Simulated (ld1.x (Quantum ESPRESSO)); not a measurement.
**holmium (Ho): TM pseudisation with PW91, scalar-relativistic reference atom.**

ld1.x (Quantum ESPRESSO) 7.5 input, shortened:

```
&input
   title='Ho', zed=67., rel=1, dft='PW91', iswitch=3,
   config='[Xe] 4f11 5d0 6s0 6p0'
 /
 &inputp
   pseudotype=2, tm=.true., lloc=2,
   nlcc=.false.
 /
4
5S  1  0   2.00   0.00  1.35  1.35  0.0
5P  2  1   6.00   0.00  2.50  2.50  0.0
4F  4  3  11.00   0.00  1.15  1.15  0.0
5D  3  2   0.00   0.00  2.10  2.10  0.0
 &test
   configts(1)='4f11 5s2 5p6 5d0 6s0 6p0'
 /
```

Question: Estimate the cutoffs (Ry, on a coarse ladder) from which the occupation-weighted sum of valence levels, in a spherical-Bessel basis at the reference potential, stays within 10 and 1 mRy of its value at 400 Ry.

Answer: 300 Ry and over 300 Ry.

Question: Does the potential have ghost states?

Answer: Ghost state, extra bound levels that the all-electron valence spectrum of the same l lacks: s at -211.5 eV. A true bound ghost makes a file unfit for plane-wave use.

Question: Which valence shell sets the plane-wave cutoff?

Answer: 4f: its level needs 300 Ry to come within 1 mRy, against 120 Ry for 5s.

Its largest configuration-test error is -4.9 meV (4f10 5s2 5p6 5d0 6s0 6p0). 6 of 7 tests not solved or not reliable. Not counted: 4f11 5s2 5p6 5d0 6s2 6p0 (solver errors, printed error -4508 eV); 4f10 5s2 5p6 5d1 6s2 6p0 (solver errors, printed error -4033 eV); 4f11 5s2 5p6 5d0 6s1 6p1 (an occupied level unbound or not found, printed error -8.0 eV); 3 more.

Time and hardware: the calculation behind this took 7.2 s of wall time on one thread (processor not recorded).
